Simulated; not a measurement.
Reactions of F$_{2}$H$_{5}$NO$_{2}$Si$_{2}$ (`O[Si](O)(F)N[SiH2]F`).

Gas-phase electronic energies from the program, PBE0-D4/def2-TZVP geometries. CCSD(T)/CBS adds triple-zeta CCSD(T) − MP2 to the extrapolated MP2 energy (def2 sets, frozen cores). This one scheme is used for every species. DFT in def2-TZVPP. Each species was taken in one conformer, which may not be the lowest.

```tsv
reaction	B2PLYP (eV)
`O[Si](O)(F)N[SiH2]F` + `NCF` → `FCN[SiH2]F` + `N[Si](O)(O)F`	0.14
`O[Si](O)(F)N[SiH2]F` + `C[SiH2]Cl` → `O[Si](O)(F)C[SiH2]Cl` + `N[SiH2]F`	0.64
`O[Si](O)(F)N[SiH2]F` + `[NH2][AlH2]` → `F[SiH2][NH][AlH2]` + `N[Si](O)(O)F`	-0.01
`O[Si](O)(F)N[SiH2]F` + CH₃NH₂ → `CN[SiH2]F` + `N[Si](O)(O)F`	0.01
`O[Si](O)(F)N[SiH2]F` + `BN` → `BN[SiH2]F` + `N[Si](O)(O)F`	0.20
`O[Si](O)(F)N[SiH2]F` + `[SiH3]P` → `F[SiH2]P[SiH3]` + `N[Si](O)(O)F`	0.58
```

(1) Give the CCSD(T)/CBS values in the same order. (Best estimate.)

Largest T1 diagnostic: 0.013, for `[SiH3]P`.

Results:

(1) Computed: 0.15, 0.60, 0.00, 0.03, 0.20, 0.54 eV.

Wall-clock times of runs on species here: PBE0-D4/def2-TZVP vibrational analysis (12 runs), 9 s to 3.6 min each. They ran on 2 to 4 threads of various AMD EPYC, Arm Neoverse and Intel Xeon processors (where recorded). Some shared hosts; development build.
